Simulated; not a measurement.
Values are calculated unless marked as measured or tabulated.
Species: the astatine ion At40+. Configuration: [Kr] 4d8 6d1 (not the ground configuration). Code: a radial shooting solver on a logarithmic mesh with Libxc functionals. Model: Dirac Kohn-Sham, PBE, spin-unpolarised, spherical densities, point nucleus; open shells are shared between the two j in proportion to 2j + 1.

Normalised radial functions P(r) = r R(r) (large component), r in bohr:

r	4p1/2	4d5/2	6d5/2
0.001021	0.0379	0.0000	0.0000
0.001535	0.0566	0.0001	0.0000
0.002309	0.0867	0.0003	0.0001
0.003472	0.1356	0.0009	0.0005
0.005221	0.2149	0.0029	0.0015
0.007851	0.3394	0.0091	0.0045
0.01181	0.5191	0.0269	0.0133
0.01775	0.7330	0.0756	0.0372
0.0267	0.8759	0.1962	0.0962
0.04015	0.7120	0.4506	0.2191
0.06038	-0.0014	0.8576	0.4078
0.0908	-0.9989	1.1972	0.5327
0.1365	-1.0731	0.8591	0.2708
0.2053	0.5757	-0.5395	-0.4424
0.3088	2.0172	-1.8409	-0.5454
0.4643	1.2940	-1.4386	0.6392
0.6983	0.2324	-0.3627	0.3015
1.05	0.0079	-0.0206	-1.2703
1.579	0.0000	-0.0001	-0.4776
2.375	0.0000	0.0000	-0.0158

4p1/2: eigenvalue -2439.6 eV, 2 radial nodes at r = 0.0603, 0.183 bohr, <r> = 0.335 bohr, 90 % of the charge inside 0.481 bohr. 4d5/2: eigenvalue -2013.2 eV, 1 radial node at r = 0.180 bohr, <r> = 0.358 bohr, 90 % of the charge inside 0.521 bohr. 6d5/2: eigenvalue -764.28 eV, 3 radial nodes at r = 0.162, 0.380, 0.745 bohr, <r> = 1.02 bohr, 90 % of the charge inside 1.41 bohr.

Run time: the run behind this took 0.14 s of wall time on one thread (processor not recorded).
